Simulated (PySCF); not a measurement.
1,2-benzisothiazole, C7H5NS.
Numbering: `[cH:1]1[cH:2][cH:3][c:4]2[s:5][n:6][cH:7][c:8]2[cH:9]1` (hydrogens: H10 on C1; H11 on C2; H12 on C3; H13 on C7; H14 on C9)

All values: PBE0/pcSseg-1 and PBE0/def2-SVPD (PySCF, non-relativistic), on one gas-phase PBE0-D3(BJ)/def2-SVP geometry that isn't relaxed in the solvent. The solvent is an IEF-PCM continuum (cavity from Bondi-type radii × 1.2). The model holds no explicit solvent molecules, cavitation or dispersion.

Gas phase at PBE0/pcSseg-1: HOMO -6.84 eV, LUMO -1.45 eV, dipole 2.84 D.

**Question.** What does the continuum do to the energy, the frontier levels and the dipole at PBE0/pcSseg-1 in benzene and tetrahydrofuran?

**Answer.** 
```json
{"solvent": "benzene", "ε": "2.271", "E(solvent) − E(gas) (kJ/mol)": "-9.95", "polarisation term (kJ/mol)": "-10.71", "distortion of the solute (kJ/mol)": "0.76", "HOMO (eV)": "-6.81", "LUMO (eV)": "-1.42", "dipole (D)": "3.32"}
{"solvent": "tetrahydrofuran", "ε": "7.426", "E(solvent) − E(gas) (kJ/mol)": "-18.86", "polarisation term (kJ/mol)": "-21.64", "distortion of the solute (kJ/mol)": "2.78", "HOMO (eV)": "-6.82", "LUMO (eV)": "-1.43", "dipole (D)": "3.75"}
```

The first energy column is the sum of the next two and covers electrostatics alone. From benzene to tetrahydrofuran the lowering changes by a factor 1.90, Onsager's factor (ε − 1)/(2ε + 1) by 1.77 and ε itself by 3.3.

**Question.** Which radius a makes the point-dipole formula ΔE = −[(ε − 1)/(2ε + 1)]·μ²/a³ give the value in tetrahydrofuran, with the gas-phase dipole?

**Answer.** μ = 1.116 au and |ΔE| = 0.00718 Eh give a = 2.18 Å; the farthest nucleus lies 3.11 Å from the centroid of the nuclei, so such a sphere wouldn't even hold the nuclei. The formula assumes a rigid point dipole at the centre of a sphere.

**Question.** Which Hirshfeld charges (PBE0/pcSseg-1) respond most in benzene (means over atoms taken as equivalent)?

**Answer.** 
```csv
atoms,environment,gas (e),solvent (e),change
N6,pyridine-type nitrogen,-0.185,-0.200,-0.015
S5,ring sulfur,+0.138,+0.131,-0.007
H13,aromatic hydrogen,+0.064,+0.069,+0.005
H12,aromatic hydrogen,+0.056,+0.060,+0.004
H14,aromatic hydrogen,+0.057,+0.061,+0.004
H11,aromatic hydrogen,+0.055,+0.059,+0.004
```

**Question.** How do the nuclear quadrupole coupling constants eQVzz/h respond in benzene?

**Answer.** 
```json
{"nucleus": "33S at S5", "Q (barn)": "-0.06781", "gas (MHz)": "-39.18", "solvent (MHz)": "-39.25", "η gas": "0.79", "η solvent": "0.79"}
{"nucleus": "14N at N6", "Q (barn)": "0.02044", "gas (MHz)": "-4.78", "solvent (MHz)": "-4.68", "η gas": "0.27", "η solvent": "0.30"}
```

Gas phase at PBE0/def2-SVPD: HOMO -6.81 eV, LUMO -1.47 eV, dipole 2.82 D.

**Question.** What does the continuum do to the energy, the frontier levels and the dipole at PBE0/def2-SVPD in benzene and tetrahydrofuran?

**Answer.** 
```json
{"solvent": "benzene", "ε": "2.271", "E(solvent) − E(gas) (kJ/mol)": "-9.10", "polarisation term (kJ/mol)": "-9.94", "distortion of the solute (kJ/mol)": "0.84", "HOMO (eV)": "-6.79", "LUMO (eV)": "-1.45", "dipole (D)": "3.35"}
{"solvent": "tetrahydrofuran", "ε": "7.426", "E(solvent) − E(gas) (kJ/mol)": "-17.38", "polarisation term (kJ/mol)": "-20.48", "distortion of the solute (kJ/mol)": "3.10", "HOMO (eV)": "-6.80", "LUMO (eV)": "-1.46", "dipole (D)": "3.84"}
```

**Question.** How does the static polarisability (PBE0/def2-SVPD, frozen core, with the continuum's full static response) change?

**Answer.** 
| medium | isotropic (au) | principal values (au) | ⟨r²⟩ of the electrons (bohr²) |
| --- | --- | --- | --- |
| gas | 103.3 | 58.4, 112.0, 139.6 | 1184.4 |
| benzene | 122.3 | 66.6, 133.3, 167.2 | 1184.0 |
| tetrahydrofuran | 141.5 | 77.1, 154.5, 192.9 | 1183.5 |

The isotropic value in tetrahydrofuran is 1.37 times the gas-phase one; no cavity-field correction is applied. ⟨r²⟩ is taken about the centre of nuclear charge.

The run took about 40 s of CPU time (one thread, shared machine). This is the whole shielding run at PBE0/pcSseg-1 in tetrahydrofuran, SCF included.
